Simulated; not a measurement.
## Molecular dynamics of Ti12H

The input (input.yaml):

```yaml
accuracy: low
crystal:
  lattice:
    - [5.9, 0.0, 0.0]
    - [-4.425, 7.664325, 0.0]
    - [0.0, 0.0, 4.6846]
  atoms:
    - { symbol: Ti, position: [0.00319051, 0.005069, 0.00166049] }
    - { symbol: Ti, position: [0.16885637, 0.22428924, 0.50205232] }
    - { symbol: Ti, position: [0.00108657, 0.33380669, -0.0036028] }
    - { symbol: Ti, position: [0.1640066, 0.55240737, 0.50090295] }
    - { symbol: Ti, position: [0.00324476, 0.66299204, 0.00092727] }
    - { symbol: Ti, position: [0.17547199, 0.89194735, 0.50141305] }
    - { symbol: Ti, position: [0.50163426, 0.00240184, -0.00119137] }
    - { symbol: Ti, position: [0.66454488, 0.22073972, 0.50280565] }
    - { symbol: Ti, position: [0.49654038, 0.33037964, -0.00296648] }
    - { symbol: Ti, position: [0.66268928, 0.54998847, 0.49737612] }
    - { symbol: Ti, position: [0.4915402, 0.66323861, -0.00100259] }
    - { symbol: Ti, position: [0.66190241, 0.89204022, 0.49897368] }
    - { symbol: H, position: [0.83131746, 0.77632082, 0.24933351] }
basis:
  ecutwfc: 420.0
kpoints:
  mp_grid: { grid: [3, 2, 3] }
hamiltonian:
  xc: lda
scf:
  occupations: { method: fermi_dirac, width: 0.1 }
  lower_state_search: "off"
md:
  timestep: 0.5
  n_steps: 170
  ensemble: nvt_langevin
  temperature: 900.0
  initial_velocities: maxwell_boltzmann
  seed: 878832
  friction: 0.05
```

Launched with:

```bash
$ dft run input.yaml --threads 2 --pin off --max-ram 5120MiB --backend cpu --events-out ev --progress --plain --runs-dir out
```

It starts from a relaxed structure.

Output, in part (step lines):

```
md step     0: t =     0.00 fs  T =   830.8 K  F+E_penalty+E_count = -29419.49638108 eV  E_kin = 1.396008 eV  (8 SCF iters)
md step     1: t =     0.50 fs  T =   814.4 K  F+E_penalty+E_count = -29419.49492903 eV  E_kin = 1.368522 eV  (6 SCF iters)
md step     2: t =     1.00 fs  T =   772.0 K  F+E_penalty+E_count = -29419.49218991 eV  E_kin = 1.297267 eV  (6 SCF iters)
md step     3: t =     1.50 fs  T =   795.4 K  F+E_penalty+E_count = -29419.48844814 eV  E_kin = 1.336509 eV  (6 SCF iters)
md step     4: t =     2.00 fs  T =   821.5 K  F+E_penalty+E_count = -29419.48376105 eV  E_kin = 1.380450 eV  (6 SCF iters)
md step     5: t =     2.50 fs  T =   828.6 K  F+E_penalty+E_count = -29419.47843338 eV  E_kin = 1.392308 eV  (4 SCF iters)
md step     6: t =     3.00 fs  T =   902.3 K  F+E_penalty+E_count = -29419.47270530 eV  E_kin = 1.516142 eV  (5 SCF iters)
md step     7: t =     3.50 fs  T =   940.2 K  F+E_penalty+E_count = -29419.46643720 eV  E_kin = 1.579892 eV  (5 SCF iters)
[... lines left out ...]
md step   169: t =    84.50 fs  T =  1089.6 K  F+E_penalty+E_count = -29418.10673062 eV  E_kin = 1.830859 eV  (5 SCF iters)
md step   170: t =    85.00 fs  T =  1092.4 K  F+E_penalty+E_count = -29418.09558685 eV  E_kin = 1.835709 eV  (7 SCF iters)
```

The steps, from the saved trajectory:

```
time (fs)  T (K)  potential energy less start (eV)
        0    831                             0.000
      2.5    829                             0.018
        5    817                             0.048
      7.5    744                             0.081
       10    823                             0.110
     12.5    823                             0.135
       15    866                             0.173
     17.5    865                             0.241
       20   1101                             0.349
     22.5    887                             0.459
       25    570                             0.549
     27.5    706                             0.568
       30    657                             0.546
     32.5    621                             0.551
       35    748                             0.564
     37.5    733                             0.584
       40    685                             0.621
     42.5    681                             0.661
       45    632                             0.708
     47.5    577                             0.761
       50    593                             0.795
     52.5    501                             0.833
       55    594                             0.865
     57.5    744                             0.896
       60    940                             0.971
     62.5    878                             1.032
       65    641                             1.062
     67.5    801                             1.098
       70    953                             1.167
     72.5   1062                             1.236
       75   1020                             1.269
     77.5   1122                             1.272
       80   1083                             1.309
     82.5   1170                             1.354
       85   1092                             1.401
```

All steps were run. A run of 0.085 ps of so small a system gives no equilibrium averages. Limits of this set-up: coarse k mesh, odd electron count without spin, a small cell, in which the defect meets its images, a typed lattice constant that wasn't relaxed here, low accuracy level.

Mean squared displacements from the first frame to the last, about the centre of mass: Ti 0.07 Å², H 0.06 Å².

Last frame:

```xyz
13
Lattice="5.9000 0.0000 0.0000 -4.4250 7.6643 0.0000 0.0000 0.0000 4.6846" Properties=species:S:1:pos:R:3
Ti 0.083 0.234 -0.096
Ti 0.179 1.732 2.434
Ti -1.750 2.570 0.180
Ti -1.628 4.071 2.345
Ti -3.040 5.011 -0.022
Ti -2.873 6.737 2.213
Ti 2.809 -0.268 -0.107
Ti 3.126 1.366 2.439
Ti 1.367 2.471 0.080
Ti 1.557 4.095 2.067
Ti -0.125 5.160 -0.463
Ti -0.007 6.806 2.362
H 1.497 6.106 1.176
```

Time of the run: 22 min on 2 threads of Arm Neoverse V1, with other jobs on the host, peak memory 0.65 GiB.
